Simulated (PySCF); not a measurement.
Al(F)3(MeCN) (C2H3AlF3N), SMILES CC#N.[F][Al]([F])[F] (of its parts, which are bonded in the computed structure), neutral, multiplicity 1.

Geometry optimised at PBE0-D3(BJ)/def2-SVP. The structure was generated by enumeration; whether it is a known compound was not checked.

Two levels are set side by side: PBE/def2-TZVP (PySCF) and B3LYP/def2-TZVP (PySCF). Same geometry, gas phase. Differences are taken from unrounded values.

```tsv
quantity	B3LYP
orbital gap (eV)	8.03
highest occupied level (eV)	-9.68
lowest empty level (eV)	-1.66
dipole moment (D)	9.82
mean polarisability (bohr³)	47.3
```

Question: What does PBE give, and how far is it from B3LYP? (The exact figures need the calculation; the answer reports its results.)

Answer: 
```json
[
 {"quantity": "orbital gap (eV)", "PBE": "5.48", "PBE minus B3LYP": "-2.55"},
 {"quantity": "highest occupied level (eV)", "PBE": "-7.93", "PBE minus B3LYP": "1.75"},
 {"quantity": "lowest empty level (eV)", "PBE": "-2.46", "PBE minus B3LYP": "-0.80"},
 {"quantity": "dipole moment (D)", "PBE": "9.64", "PBE minus B3LYP": "-0.17"},
 {"quantity": "mean polarisability (bohr³)", "PBE": "50.3", "PBE minus B3LYP": "3.1"}
]
```

Without exact exchange PBE keeps part of each electron's self-repulsion, which lifts occupied levels and narrows the gap. Loosely held outer electrons make PBE densities more polarisable. Differences between two approximate levels are no errors against the true value.

Rough cost on one machine, each run with all the roots and properties that it gave: B3LYP against PBE within a factor of 2.
